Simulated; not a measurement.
Species: Cf. Configuration: [Rn] 5f10 7s2.

Method: scalar-relativistic Kohn-Sham, LB94 model potential, spin-unpolarised, spherical densities, finite nucleus; Fermi nuclear charge, rms radius 5.84 fm (estimated from 0.836 A^(1/3) + 0.57 fm); computed with a radial shooting solver on a logarithmic mesh with Libxc functionals.

Energy parts (hartree):
kinetic: 39885.8102
electron-nucleus: -84446.5968
Hartree: 12177.0371
(The LB94 potential has no energy functional, so no total or exchange-correlation energy is given.)

Orbitals (lengths in bohr, moments of r in powers of bohr; <r^-3> diverges for s and p1/2; r(90%) holds 90 % of the orbital's charge):
| orbital | occ. | eigenvalue (hartree) | r(90%) | <r^4> | <r^-3> |
|---|---|---|---|---|---|
| 1s | 2 | -4994.093 | 0.0231 | 1.381e-07 | - |
| 2s | 2 | -958.1091 | 0.0813 | 0.00001828 | - |
| 2p | 6 | -777.4532 | 0.0807 | 0.00001781 | 62820 |
| 3s | 2 | -247.1042 | 0.197 | 0.0006426 | - |
| 3p | 6 | -197.7034 | 0.209 | 0.0008056 | 15610 |
| 3d | 10 | -158.8311 | 0.197 | 0.0006277 | 1631 |
| 4s | 2 | -65.37699 | 0.413 | 0.01265 | - |
| 4p | 6 | -49.33818 | 0.452 | 0.01810 | 4217 |
| 4d | 10 | -34.56237 | 0.478 | 0.02224 | 407.6 |
| 4f | 14 | -19.41716 | 0.483 | 0.02302 | 93.95 |
| 5s | 2 | -15.00526 | 0.828 | 0.2081 | - |
| 5p | 6 | -9.84762 | 0.946 | 0.3529 | 1084 |
| 5d | 10 | -4.84953 | 1.12 | 0.6909 | 86.76 |
| 6s | 2 | -2.27224 | 1.85 | 5.102 | - |
| 6p | 6 | -1.07677 | 2.39 | 14.30 | 162.6 |
| 5f | 10 | -0.34662 | 1.91 | 7.193 | 9.826 |
| 7s | 2 | -0.27279 | 5.37 | 354.8 | - |

The highest occupied level is 7s at -7.423 eV. Summed over all electrons, <r^2> = 84.09 bohr^2, which gives a Langevin (diamagnetic) susceptibility term of -66.6 x 10^-6 cm^3/mol. The density falls to 0.001 e/bohr^3 at r = 4.90 bohr. The electron density at the nucleus is 1.151e+07 e/bohr^3 (large components only).

Run time: the calculation behind this took 4.7 s of wall time on one thread (processor not recorded).
